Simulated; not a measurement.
Program: an electronic-structure code. Geometries: PBE0-D4/def2-TZVP. ΔE: electronic, gas phase. CCSD(T)/CBS is the MP2 limit (def2-TZVPP, def2-QZVPP) plus CCSD(T) − MP2 in def2-TZVPP, frozen cores. This one scheme is used for every species. DFT in def2-TZVPP. B3LYP here is the variant with VWN-RPA as its local correlation; programs differ in this. One conformer a species, not always the lowest.

Reaction (redistribution): `C[SiH2][SiH](Cl)Cl` + `COB(N)F` → `CO[SiH](Cl)Cl` + `C[SiH2]B(N)F`

| level | ΔE (kcal/mol) | difference from CCSD(T)/CBS |
| --- | --- | --- |
| PBE-D4 | 8.3 | 1.6 |
| r2SCAN-D4 | 7.6 | 0.9 |
| PBE0-D4 | 8.8 | 2.1 |
| B3LYP-D4 | 7.4 | 0.7 |
| ωB97X-V | 6.8 | 0.1 |
| ωB97M-V | 6.6 | -0.1 |
| B2PLYP | 6.5 | -0.2 |
| PBE | 8.1 | 1.4 |
| r2SCAN | 7.5 | 0.8 |
| PBE0 | 8.6 | 1.9 |
| B3LYP | 7.1 | 0.4 |
| HF/def2-TZVPP | 7.8 | 1.1 |
| MP2/def2-TZVPP | 6.1 | -0.6 |
| SCS-MP2/def2-TZVPP | 5.9 | -0.8 |
| CCSD/def2-TZVPP | 6.9 | 0.2 |
| CCSD(T)/def2-TZVPP | 6.6 | -0.1 |
| HF/def2-QZVPP | 7.5 | 0.8 |
| MP2/def2-QZVPP | 6.1 | -0.6 |
| SCS-MP2/def2-QZVPP | 5.9 | -0.8 |
| HF/CBS(def2) | 7.5 | 0.8 |
| MP2/CBS(def2) | 6.2 | -0.5 |
| CCSD/CBS(def2) | 6.9 | 0.2 |
| CCSD(T)/CBS | 6.7 | 0 |

Largest T1 diagnostic among the species: 0.012.

In def2-TZVPP, CCSD(T) changes the Hartree–Fock value by −1.2 kcal/mol (the triples alone add −0.2 kcal/mol) and MP2 changes it by −1.7 kcal/mol.

CCSD(T)/CBS has its own doubt, a few kJ/mol and more with outer-core shells, so smaller differences from it don't rank the levels.

Wall-clock times of runs on species here (9 to 12 atoms): PBE-D4/def2-TZVPP single point (4 runs), 1.9 to 3.9 s each on 2 to 4 threads; PBE0-D4/def2-TZVP vibrational analysis (3 runs), 1.8 to 2.3 min each on 4 threads. They ran on various AMD EPYC, Arm Neoverse and Intel Xeon processors (where recorded). Some hosts were shared, so the times are rough. The program was a development build.
